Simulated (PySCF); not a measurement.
**A survey of 17O NMR shifts**

PySCF 2.14 calculation with PBE0/pcSseg-1 with gauge-including orbitals and coordinates at the GFN2-xTB level; averaged over atoms made equivalent by symmetry, fast rotation or ring inversion, non-relativistic, one computed conformer, in vacuum.

Shieldings were converted by a linear fit to measured shifts: 17O: δ = 266.70 − 0.911σ (rms 10.7 ppm, 155 shifts, 12.2 ppm with the 3 outliers that the fit left out vs liquid water, solution or neat liquid). A few per cent of atoms miss by over 2 rms, more outside the fitted compound classes.

Question: Give the 17O shifts of `C[Si@@H]1[Si@H](C)[SiH2][Si@H]1O[SiH3]`, `CC[Si@@H]1[SiH2][SiH2][Si@@H]1O[SiH3]`.

Answer: 
| compound | environment | δ (ppm) |
| --- | --- | --- |
| C[Si@@H]1[Si@H](C)[SiH2][Si@H]1O[SiH3] | oxygen bonded to 2 Si | -47.5 |
| CC[Si@@H]1[SiH2][SiH2][Si@@H]1O[SiH3] | oxygen bonded to 2 Si | -41.7 |

Question: Match the shifts 348.7, 82.4, -31.0 ppm to `C#Cc1sc(C)pc1OC`, `O=C(F)c1cc([SiH3])cs1`, `CO[Si@H]1C[SiH2][SiH2][SiH2][SiH2]1`.

Answer: 348.7: O=C(F)c1cc([SiH3])cs1 (carbonyl oxygen); 82.4: C#Cc1sc(C)pc1OC (ether oxygen); -31.0: CO[Si@H]1C[SiH2][SiH2][SiH2][SiH2]1 (oxygen bonded to C, Si).

Timing: 5 timed runs behind this (PBE0/pcSseg-1 NMR shielding; inputs of 14 to 22 atoms) took 32 s to 3.8 min of wall time each (median 92 s), on one thread of various Arm Neoverse and Intel Xeon processors. The hosts were shared, so the times are rough.
